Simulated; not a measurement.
Results of a calculation; reference values are marked as such.
Correlation energies from several functionals, in hartree. Species: Rf2+ [Rn] 5f14 7s2; Sr+ [Kr] 5s1; Fr+ [Rn]; He [He]. Level of theory: non-relativistic Kohn-Sham, PBE, spin-polarised, spherical densities, point nucleus (a radial shooting solver on a logarithmic mesh with Libxc functionals). Every spin shell is full or empty, so the densities are truly spherical. Functionals are evaluated on that one density, not self-consistently.

functional     Rf2+      Sr+      Fr+         He
PW92        -11.119  -3.4029  -9.0607   -0.11173
PZ          -11.135  -3.4008  -9.0714   -0.11155
PBE         -6.6931  -1.8254  -5.3616  -0.041064
P86         -7.4936  -2.0802  -6.0242  -0.042972
AM05        -10.537  -3.1478  -8.5491  -0.097180
OP (B88)    -5.6234  -1.7459  -4.6090  -0.051122
TPSS        -6.6905  -1.8270  -5.3592  -0.042310
r2SCAN      -6.7707  -1.8421  -5.4028  -0.037704
B95         -8.3982  -2.2082  -6.6693  -0.041619

Timing: 4 timed runs behind this took 0.11 to 0.45 s of wall time each, on one thread (processor not recorded).
